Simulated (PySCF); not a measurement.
Calculated elemental compositions, with the atomic weights C 12.011, O 15.999, P 30.974, H 1.008, S 32.060, Si 28.085.

Q: A compound of molar mass 154.15 g/mol holds 10.38 % oxygen, 7.19 % hydrogen, 20.09 % phosphorus and 62.33 % carbon by mass. What is its formula?

A: Dividing out the atomic weights: O 1.00, H 11.00, P 1.00, C 8.00. So C8H11OP. One species with this formula is `CCc1coc(C2CC2)p1`.

Q: A compound of molar mass 102.19 g/mol holds 9.86 % hydrogen, 31.37 % sulfur and 58.77 % carbon by mass. What is its formula?

A: Atoms of each element: H 10.00, S 1.00, C 5.00. So C5H10S. One species with this formula is `CSCC1CC1`.

Q: A compound of molar mass 140.26 g/mol holds 59.94 % carbon, 8.62 % hydrogen, 20.02 % silicon and 11.41 % oxygen by mass. What is its formula?

A: Atoms of each element: C 7.00, H 11.99, Si 1.00, O 1.00. So C7H12OSi. One species with this formula is `C#C/C(=C\O[SiH3])CCC`.

Timing: 3 timed runs behind this (inputs of 16 to 21 atoms) needed 25 to 85 s of wall time each, on one thread of various Arm Neoverse and Intel Xeon processors. The hosts were shared with other jobs.
